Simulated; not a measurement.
Reactions of `[NH2][Sc]([OH])[O][SiH3]`.

Gas-phase electronic energies from the program, PBE0-D4/def2-TZVP geometries. CBS: MP2 limit from def2 TZ/QZ plus the TZ coupled-cluster correction, frozen cores. This one scheme is used for every species. Functionals use def2-TZVPP. B3LYP here is the variant with VWN-RPA as its local correlation; programs differ in this. For Br, Ge, Sc outer-core shells are correlated without core-valence functions, which leaves a few kJ/mol of doubt a bond. Scalar relativity is left out up to krypton. One conformer a species, not always the lowest.

```csv
reaction,PBE-D4 (kJ/mol),B3LYP-D4 (kJ/mol),PBE0-D4 (kJ/mol),MP2/CBS(def2) (kJ/mol),CCSD(T)/CBS(def2) (kJ/mol)
`[NH2][Sc]([OH])[O][SiH3]` + `[OH][GeH2][O][SiH3]` → `[SiH3][O][GeH2][O][SiH3]` + `[NH2][Sc]([OH])[OH]`,13,11,13,13,13
`[NH2][Sc]([OH])[O][SiH3]` + H–F → `[NH2][Sc]([OH])[F]` + `O[SiH3]`,-37,-32,-32,-17,-18
`[NH2][Sc]([OH])[O][SiH3]` + HCl → `[NH2][Sc]([OH])[Cl]` + `O[SiH3]`,-28,-25,-31,-23,-22
`[NH2][Sc]([OH])[O][SiH3]` + `[BH2][AlH][SiH3]` → `[SiH3][BH][AlH][SiH3]` + `[NH2][Sc]([OH])[OH]`,91,116,101,124,118
`[NH2][Sc]([OH])[O][SiH3]` + H₂O → `[NH2][Sc]([OH])[OH]` + `O[SiH3]`,25,28,28,31,33
`[NH2][Sc]([OH])[O][SiH3]` + HBr → `[SiH3]Br` + `[NH2][Sc]([OH])[OH]`,13,24,15,18,22
`[NH2][Sc]([OH])[O][SiH3]` + CH₃OH → `C[O][Sc]([NH2])[OH]` + `O[SiH3]`,18,21,21,22,24
`[NH2][Sc]([OH])[O][SiH3]` + `CSS` → `CSS[SiH3]` + `[NH2][Sc]([OH])[OH]`,39,55,45,50,55
`[NH2][Sc]([OH])[O][SiH3]` + H₂O → `[OH][Sc]([OH])[O][SiH3]` + NH₃,-65,-69,-66,-69,-68
`[NH2][Sc]([OH])[O][SiH3]` → `[NH2][Sc]([OH])[OH]` + `[SiH2]`,338,344,352,370,350
```

Largest T1 diagnostic: 0.016, for `[NH2][Sc]([OH])[F]`.

Wall times of runs on species here (2 to 13 atoms): PBE-D4/def2-TZVPP single point (21 runs), 0.2 to 3.6 s each on 2 to 8 threads, plus one NVIDIA H100 GPU for 2 of the runs; PBE0-D4/def2-TZVP vibrational analysis (19 runs), 0.8 s to 3 min each on 2 to 8 threads, plus one NVIDIA H100 GPU for 2 of the runs. They ran on various AMD EPYC and Arm Neoverse processors (where recorded). Some hosts and some GPUs were shared, so the times are rough. The program was a development build.
